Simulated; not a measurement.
HClGeS, SMILES `[SH][Ge][Cl]` (charge 0, multiplicity 1).

Cartesian coordinates (Å):
SMILES: [SH][Ge][Cl]
```xyz
4

S     -0.7833    -0.2391     0.8591
Ge     0.4252     0.4845    -0.8999
Cl     2.1677    -0.8351    -0.5475
H     -1.8095     0.5897     0.5883
```
Charge 0, multiplicity 1.

Question: Give the natural occupations of the active orbitals, the CASSCF energy and the corrected energy for frozen-core SC-NEVPT2@CASSCF(2e,2o)/cc-pVTZ // B3LYP-D3(BJ)/def2-TZVP.

Answer: 
```
Property                     Value
-------------------  -------------
natural occupations     1.94, 0.06
CASSCF energy        -2933.1480 Ha
corrected energy     -2933.6564 Ha
```
